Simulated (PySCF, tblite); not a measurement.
Parent: `[S:1]=[PH2:2][c:3]1[cH:4][cH:5][s:6][cH:7]1` with S1–P2–C3–C4 54°, C4H5PS2.

The geometries are computed with GFN2-xTB (gas phase). One conformer each, not checked by frequencies here.

```csv
coordinate of the parent,value
S1=P2,1.924 Å
P2–C3,1.800 Å
C3–C4,1.421 Å
C4–C5,1.354 Å
C5–S6,1.721 Å
S6–C7,1.712 Å
C3–C7,1.365 Å
S1–P2–C3,116.4°
P2–C3–C4,122.1°
P2–C3–C7,125.2°
C4–C3–C7,112.5°
C3–C4–C5,112.1°
C4–C5–S6,112.2°
C5–S6–C7,91.3°
C3–C7–S6,111.8°
```

Problem. How does the shared frame change in `[CH3:1][P@@H:2](=[S:3])[c:4]1[cH:5][cH:6][s:7][cH:8]1` with C1–P2–C4–C5 60°, C5H7PS2? Atoms pair as S1 = S3, P2 = P2, C3 = C4, C4 = C5, C5 = C6, S6 = S7, C7 = C8 (parent first).

Solution. 
| parent | relative | value in the relative | change |
| --- | --- | --- | --- |
| S1=P2 | S3=P2 | 1.928 Å | +0.004 |
| P2–C3 | P2–C4 | 1.804 Å | +0.004 |
| C3–C4 | C4–C5 | 1.420 Å | -0.001 |
| C4–C5 | C5–C6 | 1.354 Å | 0.000 |
| C5–S6 | C6–S7 | 1.723 Å | +0.002 |
| S6–C7 | S7–C8 | 1.709 Å | -0.003 |
| C3–C7 | C4–C8 | 1.364 Å | -0.001 |
| S1–P2–C3 | S3–P2–C4 | 115.6° | -0.8 |
| P2–C3–C4 | P2–C4–C5 | 125.8° | +3.7 |
| P2–C3–C7 | P2–C4–C8 | 121.6° | -3.6 |
| C4–C3–C7 | C5–C4–C8 | 112.5° | 0.0 |
| C3–C4–C5 | C4–C5–C6 | 112.0° | -0.1 |
| C4–C5–S6 | C5–C6–S7 | 112.3° | +0.1 |
| C5–S6–C7 | C6–S7–C8 | 91.1° | -0.2 |
| C3–C7–S6 | C4–C8–S7 | 112.0° | +0.2 |

Of the parent's bonds, S1–P2, P2–C3 and S6–C7 change most and about equally (-0.003 to +0.004 Å). Bonds of the relative outside the shared frame: C1–P2 1.834 Å. Point group C1 → C1.

Cost of two timed runs behind this (inputs of 12 to 15 atoms): the longer, 21 s, on one thread of Arm Neoverse V1 (where recorded). Some hosts were shared with other jobs.
